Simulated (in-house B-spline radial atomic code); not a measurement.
A run on V III (V2+) (an excited or competing configuration) that did not converge. Method: non-relativistic wB97X, spin-polarised, spherical fractional occupations, point nucleus; computed with an all-electron radial atomic-structure program (B-spline basis).

Command:
```bash
python run_scf.py task.json out
```
Settings:
```
Z                23
configuration    [Ar] 3d2 4d1
hamiltonian      nr
method           wb97x
spin_polarised   True
```

First and last ten iterations of the last attempt (damped for 15 steps, keeping 80 % of the old Fock matrix, then DIIS):
```
 iter        energy (Eh)    residual
    1        -933.791422    4.50e-01
    2        -939.746079    3.08e-01
    3        -940.864679    2.13e-01
    4        -941.478304    1.46e-01
    5        -941.807098    1.02e-01
    6        -941.979268    7.01e-02
    7        -942.067652    4.77e-02
    8        -942.112368    3.31e-02
    9        -942.134808    2.41e-02
   10        -942.146061    1.76e-02
  111        -942.158460    3.28e-06
  112        -942.158460    2.79e-06
  113        -942.158460    2.41e-06
  114        -942.158460    1.68e-06
  115        -942.158460    1.05e-06
  116        -942.158460    7.37e-07
  117        -942.158460    7.60e-07
  118        -942.158460    7.59e-07
  119        -942.158460    7.15e-07
  120        -942.158460    5.57e-07
 not converged after 120 iterations
```

The smallest residual met was 3.9e-07; the threshold is about 2e-07. Over the last five steps the energy moves by less than 1e-08 hartree, but the orbitals didn't meet the threshold. Cost of the run: 11 s on 1 thread of Arm Neoverse N1, on a shared host.
